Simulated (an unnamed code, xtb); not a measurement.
One start, two levels: H6O3Si3 (intended: SMILES O1[SiH2]O[SiH2]O[SiH2]1), flat 2D drawing with 0.05 A of noise.

```xyz
12

Si    -0.0592     1.3529    -1.1461
O      1.3879     0.3667    -1.0038
Si     1.3791    -0.9018     0.2411
O     -0.0106    -1.2480     1.1453
Si    -1.3050    -0.3881     0.9107
O     -1.4914     0.9020    -0.2509
H     -1.0494     2.2445    -1.6509
H      0.7515     1.9917    -2.1057
H      2.8822    -0.9291    -0.3902
H      1.9810    -1.9449     1.0582
H     -1.7779    -1.3381     2.0165
H     -2.6885    -0.1077     1.1757
```
Charge 0, spin multiplicity 1.

With GFN2-xTB as run in xtb the first stationary point (minimum) lies 203.0 kcal/mol below the start; the intended bonds are there; point group D3h.

Task: What does B3LYP (VWN5)-D3(BJ)/def2-TZVP, restricted in the unnamed code give from the same start?

Result: The same connectivity: the first stationary point (minimum) lies 316.3 kcal/mol below the start; the intended bonds are there; point group D3h.
Bond lengths (Å): Si1–O2 1.645, Si1–O6 1.645, Si1–H7 1.475, Si1–H8 1.475, O2–Si3 1.645, Si3–O4 1.645, Si3–H9 1.475, Si3–H10 1.475, O4–Si5 1.645, Si5–O6 1.645, Si5–H11 1.475, Si5–H12 1.475; angles (°): O2–Si1–O6 107.7, O2–Si1–H7 109.4, O2–Si1–H8 109.4, O6–Si1–H7 109.4, O6–Si1–H8 109.4, H7–Si1–H8 111.3, Si1–O2–Si3 132.3, O2–Si3–O4 107.7, O2–Si3–H9 109.4, O2–Si3–H10 109.4, O4–Si3–H9 109.4, O4–Si3–H10 109.4, H9–Si3–H10 111.3, Si3–O4–Si5 132.3 (the first ones only).  Bonds are judged by distance (1.2 times the sum of covalent radii, 1.32 for bridging hydrogen, 1.5 where pieces are held stiffly; atoms across a flat four-ring of two O, N, S or halogen bridges, and doubly bridged s-block atoms, are not joined).
